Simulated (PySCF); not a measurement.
**Finite-field polarisability of C(2+) (carbon, charge +2)**

[He] 2s2, closed-shell 1S. All numbers are calculated (PySCF 2.14, the spin-free X2C one-electron Hamiltonian (Gaussian nucleus), in aug-cc-pCVTZ-DK (7s6p4d2f, 59 functions)). Frozen: 1s2. Energy changes in a uniform field (μhartree):

```tsv
axis	F (au)	HF	MP2	CCSD	CCSD(T)
x	0.0067	-100.714	-95.160	-85.699	-85.699
x	0.0134	-402.856	-380.651	-342.840	-342.840
```

(1) Derive α along x at CCSD(T) from the two fields.

(2) And the mean polarisability at each level?

Results:

(1) With ΔE = −αF²/2 − γF⁴/24, α = −(16 ΔE(F) − ΔE(2F))/(6F²) = 3.818 bohr³.

(2) HF 4.487, MP2 4.240, CCSD 3.818, CCSD(T) 3.818 bohr³.
